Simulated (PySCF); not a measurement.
Orbital gap (eV) of eight compounds of closed-shell metals: PBE beside r2SCAN, computed with PySCF for isolated molecules in the bases named; differences from unrounded values. The eight are the first of their class met in an unordered collection, after screening for sound electronic states; none was chosen by its value. Each molecule has one DFT geometry for both levels.

```json
[
 {"molecule": "Al(Me)(OH)2(PH3) (CH8AlO2P), SMILES P.[CH3][Al]([OH])[OH] (of its parts, which are bonded in the computed structure), neutral, multiplicity 1", "basis": "def2-TZVP", "r2SCAN": "5.79", "PBE": "5.25", "difference": "-0.54"},
 {"molecule": "C2H3F2Ga, SMILES C=[CH][Ga]([F])[F]", "basis": "def2-TZVP", "r2SCAN": "5.47", "PBE": "5.07", "difference": "-0.40"},
 {"molecule": "Al(F)(OMe)(NH2) (CH5AlFNO), SMILES C[O][Al]([NH2])[F]", "basis": "def2-TZVP", "r2SCAN": "5.72", "PBE": "4.91", "difference": "-0.81"},
 {"molecule": "Al(AsH2)(Me)2 (C2H8AlAs), SMILES [CH3][Al]([CH3])[AsH2]", "basis": "def2-TZVP", "r2SCAN": "4.61", "PBE": "4.08", "difference": "-0.53"},
 {"molecule": "C2H8AlNS, SMILES C[N](C)[AlH][SH]", "basis": "def2-TZVP", "r2SCAN": "4.60", "PBE": "4.08", "difference": "-0.52"},
 {"molecule": "Ga(OH)2(PH2) (GaH4O2P), SMILES [OH][Ga]([OH])[PH2]", "basis": "def2-TZVP", "r2SCAN": "5.77", "PBE": "5.19", "difference": "-0.58"},
 {"molecule": "C4H9Al, SMILES C=C[CH2][AlH][CH3]", "basis": "def2-TZVP", "r2SCAN": "4.68", "PBE": "4.29", "difference": "-0.38"},
 {"molecule": "Al(Cl)(Br)(NH2) (AlBrClH₂N), SMILES [Br][Al]([Cl])[NH2]", "basis": "def2-TZVP", "r2SCAN": "5.76", "PBE": "4.99", "difference": "-0.77"}
]
```

PBE lies below r2SCAN in 8 and above it in 0 of the eight; the mean signed difference is -0.57 and the largest -0.81 eV.
